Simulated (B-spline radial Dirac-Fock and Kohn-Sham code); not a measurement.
**Elastic scattering of 317 eV positrons by atomic curium**

Method: relativistic (Dirac) partial waves in the static field of the Dirac-Fock atom, without polarisation or absorption potentials. Computed with a radial B-spline solver.

The run's input, task.json:

```json
{"items": [{
  "Z": 96,
  "q": 0,
  "cfg": [[1, 0, 2], [2, 0, 2], [2, 1, 6], [3, 0, 2], [3, 1, 6], [3, 2, 10], [4, 0, 2], [4, 1, 6], [4, 2, 10], [4, 3, 14], [5, 0, 2], [5, 1, 6], [5, 2, 10], [5, 3, 7], [6, 0, 2], [6, 1, 6], [6, 2, 1], [7, 0, 2]],
  "A": 247,
  "rrms": 5.8153,
  "do": "elastic",
  "energies": [[317.0, 1]],
  "theta": [0, 1, 2, 3, 5, 7, 10, 15, 20, 25, 30, 40, 50, 60, 70, 80, 90, 100, 110, 120, 130, 140, 150, 160, 170, 180]
}]}
```

Run with: `python xray2_run.py task.json out`

```csv
θ (°),dσ/dΩ (a₀²/sr)
0,227
1,222
2,209
3,189
5,140
7,93.5
10,47.0
15,16.3
20,7.24
25,3.87
30,2.38
40,1.19
50,0.705
60,0.458
70,0.321
80,0.239
90,0.186
100,0.150
110,0.126
120,0.108
130,0.0957
140,0.0868
150,0.0806
160,0.0765
170,0.0742
180,0.0734
```

Q: What integrated cross sections go with this distribution?

A: The total elastic cross section is 20.9 a₀², the first transport cross section 2.66 a₀² and the second, weighted with (3/2) sin²θ, 4.66 a₀². The mean deflection is ⟨1 − cos θ⟩ = 0.127, and 3.5 % of the collisions scatter beyond 90°.

Phase shifts modulo π (rad) for κ = −1 to −5: -1.135, 0.065, 0.942, 1.566, -1.138.
